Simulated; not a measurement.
Results of a calculation; reference values are marked as such.
Cf, 98 electrons, occupied as [Rn] 5f10 7s1 7p1 (not the ground configuration). Level of theory: Dirac Kohn-Sham, PBE, spin-unpolarised, spherical densities, finite nucleus; open shells fill j = l - 1/2 first; Fermi nuclear charge, rms radius 5.84 fm (estimated from 0.836 A^(1/3) + 0.57 fm) (a radial shooting solver on a logarithmic mesh with Libxc functionals).

Normalised radial functions P(r) = r R(r) (large component), r in bohr:

r           6s1/2    6p1/2    5f7/2
0.001187   0.0911   0.0182   0.0000
0.001675   0.1087   0.0247   0.0000
0.002343   0.1255   0.0337   0.0000
0.003279   0.1388   0.0464   0.0000
0.004588   0.1432   0.0642   0.0000
0.006421   0.1312   0.0884   0.0000
0.008985   0.0934   0.1194   0.0001
0.01267    0.0208   0.1550   0.0004
0.01774   -0.0788   0.1831   0.0013
0.02482   -0.1767   0.1825   0.0042
0.03473   -0.2091   0.1215   0.0127
0.0486    -0.1041  -0.0189   0.0353
0.068      0.1286  -0.1928   0.0887
0.09516    0.2953  -0.2520   0.1935
0.1342     0.1142  -0.0386   0.3538
0.1878    -0.3064   0.2964   0.4884
0.2628    -0.3308   0.2795   0.4406
0.3678     0.2699  -0.2286   0.0830
0.5147     0.5705  -0.5196  -0.4767
0.7202    -0.1237   0.0070  -0.8989
1.016     -0.9568   0.7907  -0.9418
1.422     -0.9541   0.9563  -0.7090
1.989     -0.4686   0.5929  -0.4247
2.784     -0.1207   0.2118  -0.2118
3.895     -0.0148   0.0416  -0.0899
5.451     -0.0007   0.0039  -0.0313
7.689     0.0000   0.0001  -0.0076
10.76     0.0000   0.0000  -0.0012
15.06     0.0000   0.0000  -0.0001
21.07     0.0000   0.0000  0.0000

6s1/2: eigenvalue -56.929 eV, 5 radial nodes at r = 0.0137, 0.0572, 0.147, 0.323, 0.690 bohr, <r> = 1.31 bohr, 90 % of the charge inside 1.86 bohr. 6p1/2: eigenvalue -35.327 eV, 4 radial nodes at r = 0.0468, 0.139, 0.322, 0.718 bohr, <r> = 1.46 bohr, 90 % of the charge inside 2.11 bohr. 5f7/2: eigenvalue -4.340 eV, 1 radial node at r = 0.388 bohr, <r> = 1.23 bohr, 90 % of the charge inside 2.02 bohr.

The run behind this took 0.2 s (wall time) on one thread (processor not recorded).
